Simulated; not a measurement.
Results of a calculation; reference values are marked as such.
Exchange energies: the exact (Fock) value of the Kohn-Sham orbitals and density-functional approximations, in hartree. Species: Ge4+ [Ar] 3d10; Fr4+ [Hg] 6p3. Level of theory: non-relativistic Kohn-Sham, exchange-only LDA, spin-polarised, spherical densities, point nucleus (a radial shooting solver on a logarithmic mesh with Libxc functionals). Every spin shell is full or empty, so the densities are truly spherical. Functionals are evaluated on that one density, not self-consistently.

[
 {"functional": "exact", "Ge4+": "-76.2220", "Fr4+": "-393.108"},
 {"functional": "LDA", "Ge4+": "-71.818", "Fr4+": "-378.55"},
 {"functional": "B88", "Ge4+": "-76.339", "Fr4+": "-393.22"},
 {"functional": "RPBE", "Ge4+": "-76.193", "Fr4+": "-392.08"},
 {"functional": "PW86", "Ge4+": "-76.347", "Fr4+": "-391.33"},
 {"functional": "OPTX", "Ge4+": "-76.913", "Fr4+": "-400.80"},
 {"functional": "AM05", "Ge4+": "-72.231", "Fr4+": "-379.28"},
 {"functional": "SOGGA", "Ge4+": "-74.253", "Fr4+": "-386.11"},
 {"functional": "B86b", "Ge4+": "-76.337", "Fr4+": "-392.95"},
 {"functional": "EV93", "Ge4+": "-76.413", "Fr4+": "-390.89"},
 {"functional": "TPSS", "Ge4+": "-76.255", "Fr4+": "-391.22"},
 {"functional": "SCAN", "Ge4+": "-76.440", "Fr4+": "-393.17"},
 {"functional": "r2SCAN", "Ge4+": "-76.254", "Fr4+": "-392.23"},
 {"functional": "MS2", "Ge4+": "-75.965", "Fr4+": "-390.35"}
]

Cost: of two timed runs behind this, the shorter took 0.13 s of wall time and the longer 0.28 s, on one thread (processor not recorded).
